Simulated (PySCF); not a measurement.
Level of theory: PySCF with B3LYP-D3(BJ)/def2-TZVP // TPSS-D3(BJ)/def2-SVP. Gas-phase values, no solvent. One relaxed conformer stands for a flexible species; it need not be the lowest. B3LYP has the VWN-RPA correlation part, as in Gaussian. 

Reference species: [Zr(CH3)4] (neutral, multiplicity 1).

```
Property                Value
-------------------  --------
HOMO–LUMO gap         6.11 eV
LUMO                 -1.08 eV
HOMO                 -7.19 eV
coordination number         4
```

After one change: the HOMO–LUMO gap falls by 0.42 eV; the LUMO falls by 1.71 eV; the HOMO falls by 1.29 eV; the coordination number stays essentially unchanged.

Q: Which change was made? The new species is one of these.
A. [Ta(=O)(CH3)3]
B. [Hf(CH3)4]
C. [W(=O)2(CH3)2]
D. [Nb(=O)(CH3)3]

A: C, [W(=O)2(CH3)2]
